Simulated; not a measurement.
The cluster Ge3C2⁻, relaxed as a doublet with UKS PBE-D4/def2-SVPD, starting from the PBE-D4/def2-SVP geometry of the neutral singlet. Force threshold 0.02 eV/Å.

The highest occupied level of the relaxed charge -1 doublet lies above zero (up to 0.49 eV). By energy differences its removal costs 1.68 eV (each at its own geometry, to the charge 0 singlet, at PBE0-D4/def2-TZVPD). The relaxation made no stability test and no search for a lower SCF solution. The structure comes from a short search, and lower isomers may exist.

Start:

```xyz
5

Ge   -0.146   -2.122    1.110
Ge    0.135    2.213   -1.064
Ge    0.223   -0.734   -1.108
C    -0.064    0.921    0.216
C    -0.148   -0.278    0.847
```

**Question.** Estimate the energy that the relaxation releases and the steps that it takes.

**Answer.** 0.33 eV, in 6 steps; 14 s on 4 threads of Intel Xeon on a shared host. No frequencies were taken in this run, so the end may be a saddle point.

**Question.** Does the start keep its bonding and symmetry?

**Answer.** By distances, no bond broke or formed. The bond that changes most is Ge2–Ge3, from 2.95 to 2.63 Å (atoms count from 1). Point group Cs at the start, C2v at the end, both within 0.05 Å.

**Question.** Predict the relaxed structure.

**Answer.** 
| atom | x (Å) | y (Å) | z (Å) |
| --- | --- | --- | --- |
| Ge1 | -0.124 | -2.092 | 0.985 |
| Ge2 | 0.159 | 1.996 | -1.163 |
| Ge3 | 0.232 | -0.633 | -1.174 |
| C4 | -0.093 | 0.950 | 0.368 |
| C5 | -0.174 | -0.221 | 0.984 |
Bond lengths: 4 × C–Ge 1.87 to 2.23 Å; 2 × Ge–Ge 2.63 Å; 1 × C–C 1.33 Å.
